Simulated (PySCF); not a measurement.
NICS in isomers of C7H9NOSi.

NICS is the negative of the GIAO shielding at a point without a nucleus: at the ring centre (0) and 1 Å above and below it (1); zz is the component along the ring normal. Level: GIAO PBE0/pcSseg-1 (PySCF, non-relativistic, gas phase) on the GFN2-xTB geometries, one conformer each. Atom numbers follow the mapped SMILES.

Problem. Order these rings by mean NICS(1)zz, lowest (most negative) first (ppm).
A. ring C5–C6–C7–C8–C9–C10 in `[O:1]=[CH:2][NH:3][SiH2:4][c:5]1[cH:6][cH:7][cH:8][cH:9][cH:10]1`
B. ring Si3–C4–C5–C6–C10 in `[CH2:1]=[CH:2][Si@H:3]1[CH:4]=[CH:5][C:6]([NH:7][CH:8]=[O:9])=[CH:10]1`
C. ring C3–C4–C5–C6–C9–C10 in `[O:1]=[CH:2][c:3]1[cH:4][cH:5][c:6]([NH:7][SiH3:8])[cH:9][cH:10]1`
D. ring C2–Si3–C4–C5 in `[CH3:1][C@H:2]1[SiH2:3][CH:4]=[C:5]1[C:6]#[C:7][C:8]([NH2:9])=[O:10]`

Solution. A (-29.1), C (-23.0), B (1.9), D (3.0).

```csv
SMILES,ring,NICS(0),NICS(1),NICS(1)zz,HOMA,rms pucker (Å),ring atoms with four or more neighbours
O=CN[SiH2]c1ccccc1,6-membered carbocycle; formal bonds all aromatic,-7.9,-11.3,-29.1,1.00,0.00,0
O=Cc1ccc(N[SiH3])cc1,6-membered carbocycle; formal bonds all aromatic,-7.5,-9.9,-23.0,0.96,0.00,0
C=C[Si@H]1C=CC(NC=O)=C1,"5-membered ring with Si; formal bonds 2 double, 3 single",0.2,-1.5,1.9,–,0.01,1
C[C@H]1[SiH2]C=C1C#CC(N)=O,"4-membered ring with Si; formal bonds 1 double, 3 single",0.3,-2.4,3.0,–,0.00,2
```

NICS(0) gives the same order. The isotropic NICS(1) gives another order. HOMA uses Krygowski's 1993 parameters; it is left out where a ring has a four-coordinate atom, a triple bond, no multiple bond or a kind of bond without parameters. NICS(1) and NICS(1)zz are means over the two faces.

Timing: 4 timed runs behind this (PBE0/pcSseg-1 NMR shielding; inputs of 19 atoms) needed 53 to 90 s of wall time each, on one thread of Arm Neoverse N1 or Arm Neoverse V1 (where recorded). Some hosts were shared, so the times are rough.
